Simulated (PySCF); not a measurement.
## A survey of ²⁹Si NMR shifts

PySCF 2.14 calculation with σ from GIAO-PBE0/pcSseg-1 and geometry: GFN2-xTB; no relativistic terms, single conformer, no solvent model, averaged over atoms made equivalent by symmetry, fast rotation or ring inversion.

Shieldings were converted by a linear fit to measured shifts: ²⁹Si (scatter 8.9 ppm rms, 25.8 ppm with the 6 outliers that the fit left out vs TMS, solution or neat liquid). Occasional misses reach two or three times the rms, and more in compound classes unlike the fitted ones.

Task: Give the ²⁹Si shifts of `Fc1csc([SiH3])p1`, `CC[SiH2][Si@H](C)[SiH3]`, `C=CCN(C)[SiH2]S`, `CN([SiH3])CC[SiH](F)F`, `C=CC/P=P/C[SiH3]`, `C=CC[Si@H](F)S[SiH2]F`, `CO[SiH](OC)P([SiH3])[SiH3]`.

Result: 
```tsv
compound	environment	δ (ppm)
Fc1csc([SiH3])p1	silicon bonded to C, 3 H	-66.9
[CH3:1][CH2:2][SiH2:3][Si@H:4]([CH3:5])[SiH3:6]	Si3: silicon bonded to C, Si, 2 H	-59.6
[CH3:1][CH2:2][SiH2:3][Si@H:4]([CH3:5])[SiH3:6]	Si4: silicon bonded to C, 2 Si, H	-80.5
[CH3:1][CH2:2][SiH2:3][Si@H:4]([CH3:5])[SiH3:6]	Si6: silicon bonded to Si, 3 H	-98.2
C=CCN(C)[SiH2]S	silicon bonded to N, S, 2 H	-29.3
[CH3:1][N:2]([SiH3:3])[CH2:4][CH2:5][SiH:6]([F:7])[F:8]	Si6: silicon bonded to C, 2 F, H	-7.8
[CH3:1][N:2]([SiH3:3])[CH2:4][CH2:5][SiH:6]([F:7])[F:8]	Si3: silicon bonded to N, 3 H	-47.3
C=CC/P=P/C[SiH3]	silicon bonded to C, 3 H	-60.1
[CH2:1]=[CH:2][CH2:3][Si@H:4]([F:5])[S:6][SiH2:7][F:8]	Si4: silicon bonded to C, F, S, H	9.6
[CH2:1]=[CH:2][CH2:3][Si@H:4]([F:5])[S:6][SiH2:7][F:8]	Si7: silicon bonded to F, S, 2 H	-1.8
[CH3:1][O:2][SiH:3]([O:4][CH3:5])[P:6]([SiH3:7])[SiH3:8]	Si3: silicon bonded to 2 O, P, H	-17.7
[CH3:1][O:2][SiH:3]([O:4][CH3:5])[P:6]([SiH3:7])[SiH3:8]	Si7/8: silicon bonded to P, 3 H (×2)	-75.4
```

Task: Order these by ²⁹Si shift, lowest first.
A. Fc1csc([SiH3])p1
B. CN[SiH2][C@H](C)/C(C#N)=C/F
C. [SiH3]C1CCSCC1

Result: A (-66.9 ppm, silicon bonded to C, 3 H), C (-57.0 ppm, silicon bonded to C, 3 H), B (-23.3 ppm, silicon bonded to C, N, 2 H).

Timing: 10 timed runs behind this (PBE0/pcSseg-1 NMR shielding; inputs of 11 to 21 atoms) took 14 s to 2.4 min of wall time each (median 57 s), on one thread of various AMD EPYC, Arm Neoverse and Intel Xeon processors (where recorded). Some hosts were shared, so the times are rough.
